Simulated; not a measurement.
Species: Er IV. Configuration: [Kr] 4d10 4f11 5p6 6p2 (not the ground configuration). All-electron calculation, scalar-relativistic Kohn-Sham, PBEsol, spin-polarised, spherical densities, finite nucleus; open shells are filled with parallel spins first (spin-orbit coupling, left out, can overturn this in heavy ions); Fermi nuclear charge, rms radius 5.2516 fm. Program: a radial shooting solver on a logarithmic mesh with Libxc functionals.

Unscreened Slater integrals over Kohn-Sham orbitals (cm^-1). They are taken over the spin-up orbitals.

integral    value
F0(6p,6p)   61990
F2(6p,6p)   34460
F0(6p,4f)   81279
F2(6p,4f)   12343
G2(6p,4f)  3314.1
G4(6p,4f)  3054.6
F0(6p,5p)   76676
F2(6p,5p)   21832
G0(6p,5p)  4297.7
G2(6p,5p)  5966.2
F0(6p,4d)   82386
F2(6p,4d)  9897.3
G1(6p,4d)  2258.9
G3(6p,4d)  2320.3
F0(4f,4f)  276500
F2(4f,4f)  131480
F4(4f,4f)   82474
F6(4f,4f)   59326
F0(4f,5p)  173610
F2(4f,5p)   59668
G2(4f,5p)   29517
G4(4f,5p)   23277
F0(4f,4d)  303580
F2(4f,4d)  145800
F4(4f,4d)   93085
G1(4f,4d)  171020
G3(4f,4d)  107680
G5(4f,4d)   76199
F0(5p,5p)  144510
F2(5p,5p)   78397
F0(5p,4d)  180180
F2(5p,4d)   51356
G1(5p,4d)   14332
G3(5p,4d)   14050
F0(4d,4d)  339660
F2(4d,4d)  172510
F4(4d,4d)  115400

Derived for the open shells (J is the average intra-shell exchange parameter used in DFT+U). 4f: F4/F2 = 0.627, F6/F2 = 0.451, J = (286 F2 + 195 F4 + 250 F6)/6435 = 10650 cm^-1. 6p: J = F2/5 = 6892 cm^-1.

The run behind this took 0.33 s of wall time on one thread (processor not recorded).
